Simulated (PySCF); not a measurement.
Choosing a molecule for a target property.

All species are isolated and taken at one optimised geometry, non-relativistic unless stated. Electronic properties by PySCF.

The conformers computed, where there is a choice (atom-mapped SMILES and torsion angles):
- `[CH3:1][O:2][c:3]1[cH:4][cH:5][c:6]([Cl:7])[cH:8][cH:9]1`: C1–O2–C3–C4 180°
- `[CH3:1][C:2](=[O:3])[O:4][C:5](=[O:6])[CH2:7][C:8]#[N:9]`: C1–C2–O4–C5 177°, C2–O4–C5–O6 6°, O4–C5–C7–C8 51°
- `[CH3:1][O:2][C@:3]1([C:4]([CH3:5])=[O:6])[CH2:7][SiH2:8]1`: C1–O2–C3–C4 82°, O2–C3–C4–C5 11°
- `[CH2:1]=[CH:2][O:3][SiH2:4][CH2:5][C:6]([CH3:7])=[O:8]`: C1–C2–O3–Si4 -3°, C2–O3–Si4–C5 -68°, O3–Si4–C5–C6 -173°, Si4–C5–C6–C7 -96°
- `[CH:1]#[C:2][Si@@H:3]([F:4])[C:5]([F:6])([F:7])[F:8]`: C2–Si3–C5–F6 -178°

**Question.** Wanted: static isotropic polarisability between 73 au and 93 au (wB97X-D/def2-SVPD) and HOMO energy below -8 eV (wB97X-D/def2-SVPD), at GFN2-xTB geometries. Which candidate meets both?
A. `COc1ccc(Cl)cc1`
B. `C#C[Si@@H](F)C(F)(F)F`
C. `O=C([C@]1(OC)[SiH2]C1)C`
D. `C=CO[SiH2]CC(C)=O`
E. `C(#N)CC(=O)OC(C)=O`
F. `CC1=COC=C(C)O1`

**Answer.** D. Computed values:
```
                species  static isotropic polarisability  HOMO energy
  C#C[Si@@H](F)C(F)(F)F                          59.8 au    -11.01 eV
     C(#N)CC(=O)OC(C)=O                          70.4 au    -10.30 eV
         CC1=COC=C(C)O1                          75.4 au     -7.21 eV
      C=CO[SiH2]CC(C)=O                          90.9 au     -9.08 eV
O=C([C@]1(OC)[SiH2]C1)C                          94.3 au     -8.46 eV
         COc1ccc(Cl)cc1                          99.8 au     -8.24 eV
```

**Question.** Wanted: HOMO–LUMO gap below 9.3 eV (wB97X-D/def2-SVPD) and lowest triplet excitation (Tamm–Dancoff) below 4.8 eV (TDA wB97X-D/def2-SVPD), at GFN2-xTB geometries. Which candidate meets both?
A. `COc1ccc(Cl)cc1`
B. `CC1=COC=C(C)O1`
C. `C#C[Si@@H](F)C(F)(F)F`
D. `CC(=O)OC(=O)CC#N`

**Answer.** B. Computed values:
```csv
species,HOMO–LUMO gap,lowest triplet excitation (Tamm–Dancoff)
CC1=COC=C(C)O1,9.23 eV,3.35 eV
COc1ccc(Cl)cc1,9.38 eV,4.01 eV
CC(=O)OC(=O)CC#N,10.62 eV,4.59 eV
C#C[Si@@H](F)C(F)(F)F,11.43 eV,5.01 eV
```

**Question.** Wanted: dipole moment below 3.3 D (wB97X-D/def2-SVPD) and smallest rotational constant below 1 GHz (GFN2-xTB), at GFN2-xTB geometries. Which candidate meets both?
A. `C#C[Si@@H](F)C(F)(F)F`
B. `CC1=COC=C(C)O1`
C. `COc1ccc(Cl)cc1`
D. `CC(=O)OC(=O)CC#N`

**Answer.** C. Computed values:
| species | dipole moment | smallest rotational constant |
| --- | --- | --- |
| CC1=COC=C(C)O1 | 0.69 D | 1.255 GHz |
| COc1ccc(Cl)cc1 | 2.78 D | 0.607 GHz |
| C#C[Si@@H](F)C(F)(F)F | 3.19 D | 1.039 GHz |
| CC(=O)OC(=O)CC#N | 3.35 D | 0.875 GHz |

Time and hardware: 6 timed runs behind this (TDDFT wB97X-D/def2-SVPD; inputs of 10 to 18 atoms) took 40 s to 3.3 min of wall time each (median 75 s), on one thread of various Arm Neoverse and Intel Xeon processors (where recorded). Some hosts were shared with other jobs, which can slow a run.
